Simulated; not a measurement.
Results of a calculation; reference values are marked as such.
All-electron atom: the radon ion Rn76+ in [Ne] (the NIST ground configuration).

Level of theory: non-relativistic Kohn-Sham, TPSS, spin-polarised, spherical densities, point nucleus; meta-GGA in the generalised Kohn-Sham scheme; relativity is left out, which matters for an element this heavy (a radial shooting solver on a logarithmic mesh with Libxc functionals).

Energy parts (eV):
total: -382411.34
kinetic: 382399.10
electron-nucleus: -784482.22
Hartree: 23624.05
exchange-correlation: -3952.27

Orbitals (lengths in bohr, moments of r in powers of bohr; r(90%) holds 90 % of the orbital's charge):
orbital,occ.,eigenvalue (eV),<r^4>,r(90%)
1s,2,-94551.60,4.283e-07,0.0312
2s,2,-21685.55,0.00006259,0.111
2p,6,-21262.68,0.00003861,0.0983

The highest occupied level is 2p at -21263 eV. The electron density at the nucleus is 4.465e+05 e/bohr^3. Summed over all electrons, <r^2> = 0.04024 bohr^2, which gives a Langevin (diamagnetic) susceptibility term of -0.0319 x 10^-6 cm^3/mol.

Run time: the run behind this needed 0.07 s of wall time on one thread (processor not recorded).
